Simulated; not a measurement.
The gradient vanishes at this geometry of SnF2 (point group C2v).

```xyz
3

Sn     0.0549    -0.0071     0.8595
F      0.6481     1.2615    -0.4625
F     -0.7029    -1.2543    -0.3971
```
Charge 0, spin multiplicity 1.

Task: Minimum or saddle, according to frozen-core CCSD(T)/def2-TZVP with def2 ECPs, restricted?

Result: Minimum. Modes (cm⁻¹): 201, 605, 623. Frozen orbitals beyond the core potentials: 6.
